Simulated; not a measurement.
Two members of one family (Series CuX(CO)), computed with an electronic-structure code in the gas phase; def2 core potentials for I, no spin–orbit coupling. The two geometries come from different levels. Binding counts from free atoms in the multiplicity of their measured ground term, without zero-point energy. Names give formal oxidation states. A dash marks a value that wasn't run or was left out as unsound. The structures are stationary points that may keep the symmetry of their start. Remarks come from the PBE and PBE0 runs and from stability tests at other levels; not every state was tested. HOMO above LUMO (over both spins in singlets and doublets, within one spin in higher multiplets; at PBE or PBE0), or a gap under 0.15 eV within one spin, warns that the state may not be the lowest or that an electron is smeared out.

First: Cu(CO)I (singlet, charge 0, PBE0-D4/def2-SVP geometry).

```xyz
4

Cu   -0.093   -0.542   -0.237
C     0.199    1.109    0.494
O     0.378    2.129    0.944
I    -0.483   -2.695   -1.201
```

```
               level  HOMO (eV)  LUMO (eV)  gap (eV)  vertical IE (eV)  vertical triplet (eV)  binding per atom (eV)
     PBE-D4/def2-SVP      -5.80      -3.28      2.52                 –                      –                   4.32
    PBE-D4/def2-TZVP      -6.03      -3.46      2.57              9.06                   3.82                   4.16
r2SCAN-D4/def2-TZVPD      -6.29      -3.40      2.90                 –                      –                   4.02
  B3LYP-D4/def2-TZVP      -6.71      -2.85      3.86                 –                      –                   3.85
   PBE0-D4/def2-TZVP      -6.92      -2.62      4.30              9.02                   3.90                   3.90
```

Metal–donor distances: 1 × C 1.83 Å, 1 × I 2.39 Å. Remarks: gap within one spin near zero at PBE or PBE0 (+1 doublet), gap within one spin near zero at PBE or PBE0 (triplet).

Second: Cu(CO)H (singlet, charge 0, PBE0-D4/def2-TZVP geometry).

```xyz
4

Cu    0.215   -0.789   -0.085
C    -0.263    0.982    0.108
O    -0.556    2.061    0.225
H     0.605   -2.253   -0.248
```

Q: Estimate how these quantities change from the first to the second (second minus first).

A: 
| level | Δ HOMO (eV) | Δ LUMO (eV) | Δ gap (eV) | Δ vertical IE (eV) | Δ vertical triplet (eV) | Δ binding per atom (eV) |
| --- | --- | --- | --- | --- | --- | --- |
| PBE-D4/def2-SVP | 0.06 | 0.24 | 0.18 | – | – | -0.19 |
| PBE-D4/def2-TZVP | 0.04 | 0.22 | 0.17 | 0.41 | -0.21 | -0.16 |
| r2SCAN-D4/def2-TZVPD | 0.15 | 0.26 | 0.10 | – | – | -0.16 |
| B3LYP-D4/def2-TZVP | -0.13 | 0.32 | 0.45 | – | – | -0.11 |
| PBE0-D4/def2-TZVP | -0.02 | 0.36 | 0.38 | 0.22 | -0.58 | -0.18 |

Metal–donor distances: 1 × C 1.84 Å, 1 × H 1.52 Å.

Wall time of the runs with 4 atoms in the input: PBE-D4/def2-SVP single point (2 runs), 0.4 to 0.6 s each; B3LYP-D4/def2-TZVP single point (2 runs), 0.7 to 1.7 s each; PBE-D4/def2-TZVP single point (6 runs), 0.6 to 13 s each; PBE0-D4/def2-TZVP relaxation, 3.9 s; r2SCAN-D4/def2-TZVPD single point (4 runs), 1.9 to 26 s each; PBE0-D4/def2-TZVP single point (6 runs), 0.8 to 37 s each; PBE0-D4/def2-SVP relaxation, 9 s. They ran on 4 threads of AMD EPYC 7B13 or Arm Neoverse V2. Launch command: `dft run in.yaml --threads 4 --pin off --events-out ev --progress --plain --max-ram 3916MiB`. This isn't a like-for-like benchmark. The hosts were shared, and the program was a development build.
